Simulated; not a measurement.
# Nudged elastic band run: BF$_{2}$H$_{2}$O$_{2}$

input.yaml

```yaml
crystal:
  periodic: [false, false, false]
  atoms:
    - { symbol: B, position_ang: [-0.027403, -0.57903, 0.750286] }
    - { symbol: F, position_ang: [-0.442736, -1.841442, 0.516776] }
    - { symbol: F, position_ang: [1.285574, -0.329172, 0.564524] }
    - { symbol: O, position_ang: [-0.867093, 0.43751, 0.060466] }
    - { symbol: H, position_ang: [-1.772455, 0.052311, 0.000685] }
    - { symbol: O, position_ang: [-0.524723, -0.086928, 2.063435] }
    - { symbol: H, position_ang: [0.025636, 0.69895, 2.289428] }
magnetization:
  spin_polarized: true
  initial_magnetization: 1
basis:
  gaussian: { orbitals: def2-SVP }
hamiltonian:
  xc: lda
neb:
  order_check: false
  images: 7
  f_tol: 0.05
  max_iterations: 60
  final_atoms:
    - { symbol: B, position_ang: [0.45893491, -0.64724222, 0.29217807] }
    - { symbol: F, position_ang: [0.60982542, -0.90861615, 1.61145118] }
    - { symbol: F, position_ang: [1.45263342, -1.00815521, -0.49697575] }
    - { symbol: O, position_ang: [-0.61833413, -0.02770496, -0.16628422] }
    - { symbol: H, position_ang: [-1.54146886, 1.00202601, 1.27714123] }
    - { symbol: O, position_ang: [-1.77160762, 0.13215755, 1.67329876] }
    - { symbol: H, position_ang: [-0.91318314, -0.19026601, 2.05479074] }
  initial_path:
    images:
      - { positions_ang: [[-0.027403, -0.57903, 0.750286], [-0.442736, -1.841442, 0.516776], [1.285574, -0.329172, 0.564524], [-0.867093, 0.43751, 0.060466], [-1.772455, 0.052311, 0.000685], [-0.524723, -0.086928, 2.063435], [0.025636, 0.69895, 2.289428]] }
      - { positions_ang: [[-0.00129355, -0.53923226, 0.56776943], [-0.31391131, -1.41362923, 0.77839787], [1.20842313, -0.55593273, 0.29952843], [-0.87039277, 0.37615906, -0.1583356], [-1.7806326, 0.01079355, -0.13645222], [-0.37649108, -0.02717659, 2.31432475], [-0.18890182, 0.50121719, 2.58036734]] }
      - { positions_ang: [[0.02481591, -0.49943452, 0.38525287], [-0.18508661, -0.98581645, 1.04001973], [1.13127225, -0.78269345, 0.03453287], [-0.87369253, 0.31480812, -0.3771372], [-1.78881021, -0.0307239, -0.27358943], [-0.22825916, 0.03257483, 2.56521449], [-0.40343965, 0.30348437, 2.87130667]] }
      - { positions_ang: [[0.05092536, -0.45963678, 0.2027363], [-0.05626192, -0.55800368, 1.3016416], [1.05412138, -1.00945418, -0.2304627], [-0.8769923, 0.25345718, -0.5959388], [-1.79698781, -0.07224135, -0.41072665], [-0.08002724, 0.09232624, 2.81610424], [-0.61797747, 0.10575156, 3.16224601]] }
      - { positions_ang: [[0.07703481, -0.41983904, 0.02021974], [0.07256277, -0.13019091, 1.56326347], [0.97697051, -1.2362149, -0.49545827], [-0.88029206, 0.19210624, -0.8147404], [-1.80516542, -0.1137588, -0.54786386], [0.06820468, 0.15207766, 3.06699398], [-0.83251529, -0.09198125, 3.45318534]] }
      - { positions_ang: [[0.17250984, -0.47668984, 0.08820932], [0.20687844, -0.32479722, 1.5753104], [1.09588624, -1.17919998, -0.49583764], [-0.81480258, 0.13715344, -0.65262636], [-1.73924128, 0.1651874, -0.09161259], [-0.3917484, 0.14709763, 2.71857018], [-0.85268225, -0.11655244, 3.10358669]] }
      - { positions_ang: [[0.26798486, -0.53354063, 0.15619891], [0.3411941, -0.51940353, 1.58735732], [1.21480197, -1.12218506, -0.49621701], [-0.7493131, 0.08220064, -0.49051231], [-1.67331714, 0.4441336, 0.36463868], [-0.85170147, 0.14211761, 2.37014637], [-0.87284921, -0.14112363, 2.75398804]] }
      - { positions_ang: [[0.36345989, -0.59039142, 0.22418849], [0.47550976, -0.71400984, 1.59940425], [1.3337177, -1.06517014, -0.49659638], [-0.68382362, 0.02724784, -0.32839827], [-1.607393, 0.72307981, 0.82088995], [-1.31165455, 0.13713758, 2.02172256], [-0.89301618, -0.16569482, 2.40438939]] }
      - { positions_ang: [[0.45893491, -0.64724222, 0.29217807], [0.60982542, -0.90861615, 1.61145118], [1.45263342, -1.00815521, -0.49697575], [-0.61833413, -0.02770496, -0.16628422], [-1.54146886, 1.00202601, 1.27714123], [-1.77160762, 0.13215755, 1.67329876], [-0.91318314, -0.19026601, 2.05479074]] }
```

Launched with:

```bash
$ dft run input.yaml --threads 2 --pin off --max-ram 3072MiB --backend cpu --events-out ev --progress --plain --runs-dir out
```

Output, in part (warnings, iteration lines):

```
NEB end point (image 0): max|allowed force component| = 9.799e-3 eV/Å (the criterion of neb.relax_end_points is 1.000e-2)
NEB end point (image 8): max|allowed force component| = 5.461e-3 eV/Å (the criterion of neb.relax_end_points is 1.000e-2)
NEB iter   1: max|band force component| = 1.809e2 eV/Å  barrier→ = 55.6882 eV  barrier← = 54.8851 eV  Δτ_max = 0.2000 Å  (802 SCF iters)
NEB iter   2: max|band force component| = 3.904e1 eV/Å  barrier→ = 8.6550 eV  barrier← = 7.8519 eV  Δτ_max = 0.1969 Å  (275 SCF iters)
NEB iter   3: max|band force component| = 2.291e1 eV/Å  barrier→ = 5.0589 eV  barrier← = 4.2557 eV  Δτ_max = 0.2000 Å  (257 SCF iters)
NEB iter   4: max|band force component| = 9.857e0 eV/Å  barrier→ = 2.7275 eV  barrier← = 1.9244 eV  Δτ_max = 0.1974 Å  (266 SCF iters)
NEB iter   5: max|band force component| = 7.587e0 eV/Å  barrier→ = 2.0314 eV  barrier← = 1.2283 eV  Δτ_max = 0.1955 Å  (272 SCF iters)
NEB iter   6: max|band force component| = 4.558e0 eV/Å  barrier→ = 2.0020 eV  barrier← = 1.1989 eV  Δτ_max = 0.1931 Å  (262 SCF iters)
NEB iter   7: max|band force component| = 4.369e0 eV/Å  barrier→ = 2.2856 eV  barrier← = 1.4825 eV  Δτ_max = 0.1010 Å  (286 SCF iters)
NEB iter   8: max|band force component| = 3.540e0 eV/Å  barrier→ = 2.2075 eV  barrier← = 1.4043 eV  Δτ_max = 0.0510 Å  (279 SCF iters)
NEB iter   9: max|band force component| = 2.567e0 eV/Å  barrier→ = 1.8699 eV  barrier← = 1.0668 eV  Δτ_max = 0.1025 Å  (285 SCF iters)
NEB iter  10: max|band force component| = 1.377e0 eV/Å  barrier→ = 1.7408 eV  barrier← = 0.9377 eV  Δτ_max = 0.1017 Å  (281 SCF iters)
NEB iter  11: max|band force component| = 8.040e-1 eV/Å  barrier→ = 1.7330 eV  barrier← = 0.9299 eV  Δτ_max = 0.2000 Å  (278 SCF iters)
NEB iter  12: max|band force component| = 9.294e-1 eV/Å  barrier→ = 1.7764 eV  barrier← = 0.9733 eV  Δτ_max = 0.1007 Å  (307 SCF iters)
NEB iter  13: max|band force component| = 5.723e-1 eV/Å  barrier→ = 1.7125 eV  barrier← = 0.9094 eV  Δτ_max = 0.1015 Å  (276 SCF iters)
NEB iter  14: max|band force component| = 5.496e-1 eV/Å  barrier→ = 1.7079 eV  barrier← = 0.9047 eV  Δτ_max = 0.1020 Å  (303 SCF iters)
NEB iter  15: max|band force component| = 2.074e0 eV/Å  barrier→ = 1.7044 eV  barrier← = 0.9013 eV  Δτ_max = 0.0504 Å  (289 SCF iters)
NEB iter  16: max|band force component| = 2.381e0 eV/Å  barrier→ = 1.7015 eV  barrier← = 0.8984 eV  Δτ_max = 0.1004 Å  (279 SCF iters)
NEB iter  17: max|band force component| = 2.070e0 eV/Å  barrier→ = 1.6950 eV  barrier← = 0.8919 eV  Δτ_max = 0.2000 Å  (274 SCF iters)
NEB iter  18: max|band force component| = 2.388e0 eV/Å  barrier→ = 1.6839 eV  barrier← = 0.8808 eV  Δτ_max = 0.1009 Å  (286 SCF iters)
NEB iter  19: max|band force component| = 1.746e0 eV/Å  barrier→ = 1.6727 eV  barrier← = 0.8696 eV  Δτ_max = 0.1992 Å  (281 SCF iters)
NEB iter  20: max|band force component| = 1.350e0 eV/Å  barrier→ = 1.6304 eV  barrier← = 0.8272 eV  Δτ_max = 0.1996 Å  (297 SCF iters)
NEB iter  21: max|band force component| = 5.162e0 eV/Å  barrier→ = 1.5765 eV  barrier← = 0.7733 eV  Δτ_max = 0.1015 Å  (298 SCF iters)
NEB iter  22: max|band force component| = 9.720e-1 eV/Å  barrier→ = 1.5368 eV  barrier← = 0.7336 eV  Δτ_max = 0.2000 Å  (281 SCF iters)
NEB iter  23: max|band force component| = 2.176e0 eV/Å  barrier→ = 1.4627 eV  barrier← = 0.6595 eV  Δτ_max = 0.1037 Å  (271 SCF iters)
NEB iter  24: max|band force component| = 9.518e-1 eV/Å  barrier→ = 1.4234 eV  barrier← = 0.6203 eV  Δτ_max = 0.2000 Å  (260 SCF iters)
NEB iter  25: max|band force component| = 6.404e0 eV/Å  barrier→ = 1.5654 eV  barrier← = 0.7623 eV  Δτ_max = 0.1004 Å  (284 SCF iters)
NEB iter  26: max|band force component| = 8.655e-1 eV/Å  barrier→ = 1.3698 eV  barrier← = 0.5667 eV  Δτ_max = 0.2000 Å  (253 SCF iters)
NEB iter  27: max|band force component| = 1.594e0 eV/Å  barrier→ = 1.3538 eV  barrier← = 0.5506 eV  Δτ_max = 0.1005 Å  (266 SCF iters)
NEB iter  28: max|band force component| = 1.233e0 eV/Å  barrier→ = 1.3443 eV  barrier← = 0.5412 eV  Δτ_max = 0.1036 Å  (234 SCF iters)
NEB iter  29: max|band force component| = 9.540e-1 eV/Å  barrier→ = 1.3346 eV  barrier← = 0.5315 eV  Δτ_max = 0.1019 Å  (239 SCF iters)
NEB iter  30: max|band force component| = 1.067e0 eV/Å  barrier→ = 1.3302 eV  barrier← = 0.5270 eV  Δτ_max = 0.0508 Å  (245 SCF iters)
NEB iter  31: max|band force component| = 1.042e0 eV/Å  barrier→ = 1.3228 eV  barrier← = 0.5197 eV  Δτ_max = 0.0505 Å  (224 SCF iters)
NEB iter  32: max|band force component| = 5.040e-1 eV/Å  barrier→ = 1.3116 eV  barrier← = 0.5084 eV  Δτ_max = 0.0506 Å  (233 SCF iters)
NEB iter  33: max|band force component| = 3.055e-1 eV/Å  barrier→ = 1.2954 eV  barrier← = 0.4923 eV  CI = image 4  Δτ_max = 0.1015 Å  (227 SCF iters)
NEB iter  34: max|band force component| = 3.460e-1 eV/Å  barrier→ = 1.2768 eV  barrier← = 0.4736 eV  CI = image 4  Δτ_max = 0.0503 Å  (244 SCF iters)
NEB iter  35: max|band force component| = 6.493e-1 eV/Å  barrier→ = 1.2656 eV  barrier← = 0.4624 eV  CI = image 4  Δτ_max = 0.0251 Å  (226 SCF iters)
NEB iter  36: max|band force component| = 2.555e-1 eV/Å  barrier→ = 1.2595 eV  barrier← = 0.4563 eV  CI = image 4  Δτ_max = 0.0503 Å  (219 SCF iters)
NEB iter  37: max|band force component| = 5.678e-1 eV/Å  barrier→ = 1.2488 eV  barrier← = 0.4456 eV  CI = image 4  Δτ_max = 0.0251 Å  (219 SCF iters)
NEB iter  38: max|band force component| = 1.920e-1 eV/Å  barrier→ = 1.2443 eV  barrier← = 0.4412 eV  CI = image 4  Δτ_max = 0.0504 Å  (206 SCF iters)
NEB iter  39: max|band force component| = 1.015e0 eV/Å  barrier→ = 1.2377 eV  barrier← = 0.4345 eV  CI = image 4  Δτ_max = 0.0251 Å  (220 SCF iters)
NEB iter  40: max|band force component| = 6.098e-1 eV/Å  barrier→ = 1.2355 eV  barrier← = 0.4323 eV  CI = image 4  Δτ_max = 0.0500 Å  (207 SCF iters)
NEB iter  41: max|band force component| = 3.318e-1 eV/Å  barrier→ = 1.2337 eV  barrier← = 0.4306 eV  CI = image 4  Δτ_max = 0.0997 Å  (212 SCF iters)
NEB iter  42: max|band force component| = 3.632e-1 eV/Å  barrier→ = 1.2328 eV  barrier← = 0.4297 eV  CI = image 4  Δτ_max = 0.1002 Å  (207 SCF iters)
NEB iter  43: max|band force component| = 8.845e-1 eV/Å  barrier→ = 1.2321 eV  barrier← = 0.4289 eV  CI = image 4  Δτ_max = 0.0499 Å  (207 SCF iters)
NEB iter  44: max|band force component| = 4.856e-1 eV/Å  barrier→ = 1.2316 eV  barrier← = 0.4285 eV  CI = image 4  Δτ_max = 0.0498 Å  (206 SCF iters)
NEB iter  45: max|band force component| = 5.752e-1 eV/Å  barrier→ = 1.2314 eV  barrier← = 0.4283 eV  CI = image 4  Δτ_max = 0.0999 Å  (204 SCF iters)
NEB iter  46: max|band force component| = 1.572e0 eV/Å  barrier→ = 1.2313 eV  barrier← = 0.4282 eV  CI = image 4  Δτ_max = 0.0503 Å  (202 SCF iters)
NEB iter  47: max|band force component| = 7.245e-1 eV/Å  barrier→ = 1.2312 eV  barrier← = 0.4281 eV  CI = image 4  Δτ_max = 0.0990 Å  (197 SCF iters)
NEB iter  48: max|band force component| = 9.659e-1 eV/Å  barrier→ = 1.2312 eV  barrier← = 0.4280 eV  CI = image 4  Δτ_max = 0.1991 Å  (194 SCF iters)
NEB iter  49: max|band force component| = 1.661e0 eV/Å  barrier→ = 1.2312 eV  barrier← = 0.4280 eV  CI = image 4  Δτ_max = 0.0990 Å  (192 SCF iters)
NEB iter  50: max|band force component| = 8.345e-1 eV/Å  barrier→ = 1.2312 eV  barrier← = 0.4280 eV  CI = image 4  Δτ_max = 0.2000 Å  (194 SCF iters)
NEB iter  51: max|band force component| = 2.279e0 eV/Å  barrier→ = 1.2874 eV  barrier← = 0.4842 eV  CI = image 7  Δτ_max = 0.1000 Å  (195 SCF iters)
NEB iter  52: max|band force component| = 8.809e-1 eV/Å  barrier→ = 1.2282 eV  barrier← = 0.4251 eV  CI = image 4  Δτ_max = 0.1956 Å  (231 SCF iters)
NEB iter  53: max|band force component| = 3.062e0 eV/Å  barrier→ = 1.4103 eV  barrier← = 0.6072 eV  CI = image 7  Δτ_max = 0.1002 Å  (248 SCF iters)
NEB iter  54: max|band force component| = 2.493e0 eV/Å  barrier→ = 1.3084 eV  barrier← = 0.5052 eV  CI = image 7  Δτ_max = 0.2000 Å  (239 SCF iters)
NEB iter  55: max|band force component| = 6.686e0 eV/Å  barrier→ = 2.1645 eV  barrier← = 1.3614 eV  CI = image 6  Δτ_max = 0.0997 Å  (275 SCF iters)
NEB iter  56: max|band force component| = 4.591e0 eV/Å  barrier→ = 1.6812 eV  barrier← = 0.8780 eV  CI = image 6  Δτ_max = 0.1996 Å  (231 SCF iters)
NEB iter  57: max|band force component| = 3.503e0 eV/Å  barrier→ = 1.1102 eV  barrier← = 0.3071 eV  CI = image 6  Δτ_max = 0.1991 Å  (248 SCF iters)
NEB iter  58: max|band force component| = 2.652e0 eV/Å  barrier→ = 1.2391 eV  barrier← = 0.4359 eV  CI = image 7  Δτ_max = 0.1934 Å  (231 SCF iters)
NEB iter  59: max|band force component| = 1.870e0 eV/Å  barrier→ = 1.1944 eV  barrier← = 0.3913 eV  CI = image 3  Δτ_max = 0.2000 Å  (247 SCF iters)
NEB iter  60: max|band force component| = 1.638e0 eV/Å  barrier→ = 1.2944 eV  barrier← = 0.4913 eV  CI = image 3  Δτ_max = 0.2000 Å  (247 SCF iters)
Error: NEB band did not converge after 60 iterations: max|band force component| = 1.64e0 eV/Å (threshold 5.0e-2); raise `neb.max_iterations` in a new run, which can start from the last band evaluated (`neb.initial_path`, with `crystal.atoms` and `neb.final_atoms` set to its first and last images), …
```

It did not converge within its limit. The band didn't meet its force threshold, so its energies are provisional: the largest band force was still 1.64 eV/Å, and over the last iterations the top moved between 1.19 and 1.29 eV. Neighbouring images lie up to 2.1 Å apart, so the band is torn or far too coarse.

Final band (atoms are numbered from 1 in the order of the input):

```tsv
image	path coordinate (Å)	energy (eV)	B1–O6 (Å)	O4–H5 (Å)	H5–O6 (Å)
0	0.00	0.00	1.49	0.99	2.41
1	1.35	0.40	1.45	0.98	3.20
2	2.69	0.16	1.49	0.98	2.44
3	4.04	1.29	2.09	1.02	1.48
4	5.28	0.96	2.83	1.14	1.15
5	6.53	0.93	2.78	2.17	0.97
6	7.80	0.97	2.98	2.04	0.98
7	9.59	1.01	2.83	2.61	0.99
8	11.69	0.80	2.74	2.00	0.98
```

The run took 6.6 min on 2 threads of Arm Neoverse V1 (shared host), peak memory 0.16 GiB.
